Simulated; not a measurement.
Computed order of ionisation of oganesson. At each step one electron was removed from each of the four highest sub-shells of the ion before, moves of one valence electron (up to charge 6) and the configuration listed by NIST were tried, and the lowest configuration was kept. Method: Dirac Kohn-Sham, relativistic LDA (MacDonald-Vosko exchange, VWN5 correlation), spin-unpolarised, spherical densities, finite nucleus; Fermi nuclear charge, rms radius of each element as measured or else 0.836 A^(1/3) + 0.57 fm; computed with a radial shooting solver on a logarithmic mesh with Libxc functionals. Sub-shells are occupied by j as written (lower j first in brackets).

\begin{tabular}{lrrr}
species & lowest configuration found & margin to the next tried (eV) & IE (eV) \\ \hline
Og & [Rn] 5f14 6d10 7s2 7p6 & - & 9.163 \\
Og+ & [Rn] 5f14 6d10 7s2 7p(1/2: 2, 3/2: 3) & 9.934 & 16.613 \\
Og2+ & [Rn] 5f14 6d10 7s2 7p(1/2: 2, 3/2: 2) & 10.719 & 24.710 \\
Og3+ & [Rn] 5f14 6d10 7s2 7p(1/2: 2, 3/2: 1) & 11.579 & 33.292 \\
Og4+ & [Rn] 5f14 6d10 7s2 7p(1/2: 2, 3/2: 0) & 12.521 & 55.792 \\
Og5+ & [Rn] 5f14 6d10 7s2 7p(1/2: 1, 3/2: 0) & 13.846 & 67.430 \\
Og6+ & [Rn] 5f14 6d10 7s2 & 14.339 & 94.250 \\
Og7+ & [Rn] 5f14 6d10 7s1 & 10.164 & 107.57 \\
Og8+ & [Rn] 5f14 6d10 & 11.484 & 134.04 \\
Og9+ & [Rn] 5f14 6d(3/2: 4, 5/2: 5) & 8.039 & 151.46 \\
Og10+ & [Rn] 5f14 6d(3/2: 4, 5/2: 4) & 8.361 & 169.31 \\
Og11+ & [Rn] 5f14 6d(3/2: 4, 5/2: 3) & 8.688 & 187.57 \\
Og12+ & [Rn] 5f14 6d(3/2: 4, 5/2: 2) & 9.020 & 206.20 \\
Og13+ & [Rn] 5f14 6d(3/2: 4, 5/2: 1) & 9.358 & 225.19 \\
\end{tabular}

Spin polarisation and multiplet splitting are left out, so open shells lie too high by an amount that depends on their filling.

Cost: 15 timed runs behind this took 0.21 to 3.8 s of wall time each (median 0.22 s), on one thread (processor not recorded).
